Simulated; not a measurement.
Q: Coulomb parameter of the 5f shell of the curium ion Cm3+ in the model configuration [Rn] 5f5 7p2, as a second difference U = [E(n + 0.25) + E(n - 0.25) - 2 E(n)] / (0.25)^2 with all orbitals relaxed. "Bare": the charge of the atom changes with n. "Screened": the 7p shell takes up the change at fixed total charge, which measures U(5f,5f) + U(7p,7p) - 2 U(5f,7p). Method: scalar-relativistic Kohn-Sham, PBE, spin-unpolarised, spherical densities, finite nucleus; Fermi nuclear charge, rms radius 5.8153 fm; computed with a radial shooting solver on a logarithmic mesh with Libxc functionals. Estimate both.

A: U(bare) = 15.773 eV, U(screened by 7p) = 6.199 eV, against the Slater integral F0(5f,5f) = 22.185 eV with frozen orbitals.

Cost: 5 timed runs behind this took 0.14 to 0.17 s of wall time each (median 0.17 s), on one thread (processor not recorded).
